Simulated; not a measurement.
C₇H₈O, charge +2, triplet, at a GFN2-xTB geometry of the parent state (a state made from the parent by changing its charge; the spin is typed, not shown lowest); R2SCAN/3-21G run with an electronic-structure code.

The program was given this input:
Input:
```yaml
crystal:
  periodic: [false, false, false]
  atoms:
    - {symbol: C, position_ang: [-2.79994876, 0.22093323, -0.15261839]}
    - {symbol: O, position_ang: [-1.65159586, -0.42880563, -0.64059700]}
    - {symbol: C, position_ang: [-0.44201099, -0.17101984, -0.22684011]}
    - {symbol: C, position_ang: [0.59587571, -0.94041302, -0.84724677]}
    - {symbol: C, position_ang: [1.90298651, -0.74986514, -0.48680554]}
    - {symbol: C, position_ang: [2.22808724, 0.19947437, 0.49099026]}
    - {symbol: C, position_ang: [1.22088842, 0.96141785, 1.10811833]}
    - {symbol: C, position_ang: [-0.09519077, 0.78967394, 0.76500770]}
    - {symbol: H, position_ang: [-3.64264016, -0.21251619, -0.69084568]}
    - {symbol: H, position_ang: [-2.92689406, 0.05731604, 0.92272892]}
    - {symbol: H, position_ang: [-2.76013255, 1.29938922, -0.33864226]}
    - {symbol: H, position_ang: [0.30628205, -1.66194137, -1.59602248]}
    - {symbol: H, position_ang: [2.68431497, -1.32926502, -0.95404432]}
    - {symbol: H, position_ang: [3.25938376, 0.34905374, 0.77462531]}
    - {symbol: H, position_ang: [1.49028531, 1.68822815, 1.85942502]}
    - {symbol: H, position_ang: [-0.86195654, 1.37897221, 1.24391872]}
basis:
  gaussian:
    orbitals: 3-21G.json
hamiltonian:
  xc: r2scan
total_charge: 2
magnetization: {spin_polarized: false, initial_magnetization: 2}
```
The basis file holds 3-21G in the JSON format of the Basis Set Exchange.

Q: Predict the main parts of the log of this run.

A: 
```
Functional definition: r2SCAN
1152 factors; integrals over basis functions are off by at most 9.1e-4 eV
mean field evaluation 1: about -9346.5306 eV, gradient 6.5e1 eV
mean field evaluation 2: about -9346.4026 eV, gradient 6.5e1 eV
mean field evaluation 4: about -9342.1186 eV, gradient 7.3e1 eV
mean field evaluation 8: about -9356.0561 eV, gradient 2.9e0 eV
mean field evaluation 16: about -9356.0812 eV, gradient 4.2e-2 eV
mean field evaluation 32: about -9354.5405 eV, gradient 5.5e0 eV
mean field evaluation 64: about -9355.7792 eV, gradient 2.0e0 eV
mean field -9356.08146230 eV, -343.8296519598 hartree, gradient 2.7e-5 eV, S^2 2.000000; 10 other end points of the search recorded, 0 dependent functions left out
reference -9356.08146911 eV, -343.8296522101 hartree; 29, 27 occupied and 59, 61 virtual orbitals, 1152 factors
Total energy: -9356.08146911 eV, -343.8296522101 hartree
```
